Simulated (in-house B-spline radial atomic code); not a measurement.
Successive ionisation energies of protactinium; each step leads to the configuration of the next row (after the last: bare). NIST's values go from ground level to ground level; the uncertainty of those that are theory runs from under 0.1 % in few-electron ions to several per cent in heavy many-electron ones. Computed with a radial B-spline atomic code at the basis-set limit: non-relativistic Hartree-Fock, average of the configuration, point nuclei.

This level leaves out relativity, spin-orbit splitting included, which matters for heavy ions.

| ion | configuration | ionisation energy (eV) | tabulated value (eV) | tabulated kind | computed minus tabulated (eV) | highest orbital | largest mean radius (bohr) |
| --- | --- | --- | --- | --- | --- | --- | --- |
| Pa83+ | [He] 2s2 2p4 | 25052.1 | 25540 | tabulated theory | -488 | 2p | 0.067949 |
| Pa84+ | [He] 2s2 2p3 | 25465.7 | 25970 | tabulated theory | -504 | 2p | 0.067723 |
| Pa85+ | [He] 2s2 2p2 | 25882.1 | 30230 | tabulated theory | -4348 | 2p | 0.067498 |
| Pa86+ | [He] 2s2 2p1 | 26301.3 | 30800 | tabulated theory | -4499 | 2p | 0.067275 |
| Pa87+ | [He] 2s2 | ? | ? | tabulated theory | ? | ? | ? |
| Pa88+ | [He] 2s1 | ? | ? | tabulated theory | ? | ? | ? |
| Pa89+ | 1s2 | 111124.1 | 126304.8 | tabulated theory | -15181 | 1s | 0.016552 |
| Pa90+ | 1s1 | 112668.7 | 128507 | tabulated theory | -15838 | 1s | 0.016484 |

Question: Fill in the row of Pa87+.

Answer: ionisation energy (eV): 26822.0; tabulated value (eV): 31520; computed minus tabulated (eV): -4698; highest orbital: 2s; largest mean radius (bohr): 0.067052.

Question: Fill in the row of Pa88+.

Answer: ionisation energy (eV): 27188.8; tabulated value (eV): 31971.6; computed minus tabulated (eV): -4783; highest orbital: 2s; largest mean radius (bohr): 0.066847.

Question: Where is the largest jump?

Answer: From Pa88+ to Pa89+, by a factor of 4.09 (27189 to 111120 eV); the highest orbital goes from 2s to 1s.

Timing: 8 timed runs behind this took 0.01 to 0.04 s of wall time each (median 0.03 s), on one thread (processor not recorded).
